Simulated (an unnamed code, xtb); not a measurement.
One start relaxed at several levels (xtb for GFN2-xTB, else the unnamed code in def2-TZVP; the unnamed code runs restricted): C2H10Si3 (intended: SMILES C1C[SiH2][SiH2][SiH2]1), bond C2-H9 stretched by 0.9 A.

```xyz
15

C     -0.3427    -1.4435     0.0059
C      1.0318    -0.9324     0.4536
Si     1.4551     0.6751    -0.4228
Si    -0.4995     1.7036    -0.4794
Si    -1.6322    -0.0844     0.1547
H     -0.6472    -2.3113     0.6274
H     -0.2906    -1.7669    -1.0555
H      1.8110    -1.6909     0.2309
H      1.0097    -0.5946     2.4357
H      1.8991     0.3886    -1.7946
H      2.4591     1.4431     0.3277
H     -0.8452     2.1196    -1.8464
H     -0.5884     2.7756     0.5226
H     -2.0355     0.0628     1.5606
H     -2.7844    -0.3445    -0.7203
```
Charge 0, spin multiplicity 1.

Bonds are judged by distance (1.2 times the sum of covalent radii, 1.32 for bridging hydrogen, 1.5 where pieces are held stiffly; atoms across a flat four-ring of two O, N, S or halogen bridges, and doubly bridged s-block atoms, are not joined).

```
level        first stationary point  lowering from it (kcal/mol)  final structure  point group  C–C bonds (Å)  C–Si bonds (Å)  Si–Si bonds (Å)  lowest mode (cm⁻¹)  rough cost (core-s, shared machine)
-----------  ----------------------  ---------------------------  ---------------  -----------  -------------  --------------  ---------------  ------------------  -----------------------------------
GFN2-xTB                    minimum                          0.0       same bonds           C2          1.532  1.917 to 1.918            2.323                  74                                    -
PBE0-D3(BJ)                 minimum                          0.0       same bonds           C2            ___             ___              ___                  65                                  700
```

Q: Estimate the withheld PBE0-D3(BJ) entries.

A: 
- PBE0-D3(BJ), C–C bonds (Å): 1.536
- PBE0-D3(BJ), C–Si bonds (Å): 1.896
- PBE0-D3(BJ), Si–Si bonds (Å): 2.346 to 2.347

GFN2-xTB: Another start of this set ends 2.82 kcal/mol lower at this level (C1[SiH2]C[SiH2][SiH2]1; Cs).
PBE0-D3(BJ): Another start of this set ends 12.0 kcal/mol lower at this level (C1[SiH2]C[SiH2][SiH2]1; Cs).
